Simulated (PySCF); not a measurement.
**How the electrostatic solvation energy scales with the dielectric constant**

System: Au(Cl)(CO), gold(I) carbonyl chloride, singlet, geometry from GFN2-xTB (such geometries of metal compounds can be far from the true shape) (core potentials on Au). Level: PBE/def2-SVP run with PySCF. Sums are taken with unrounded values, so a last digit can differ.

IEF-PCM at a fixed geometry gives E(solvent) - E(gas) = -3.77 kcal/mol in dimethylsulfoxide (ε = 46.826). Other solvents: methanol (ε = 32.613), tetrahydrofuran (ε = 7.4257).

Q: Estimate the other solvents by scaling with f(ε) = (ε - 1)/(2ε + 1) (Onsager, for a dipole).

A: f = 0.4842 for dimethylsulfoxide; each estimate is -3.77 × f(ε)/0.4842.
| solvent | f(ε) | estimate (kcal/mol) | IEF-PCM run (kcal/mol) |
|---|---|---|---|
| methanol | 0.4774 | -3.71 | -3.71 |
| tetrahydrofuran | 0.4054 | -3.15 | -3.12 |
The scaling leaves out higher multipoles, the cavity's shape and the solute's polarisation. Cavity and dispersion terms are in neither column.
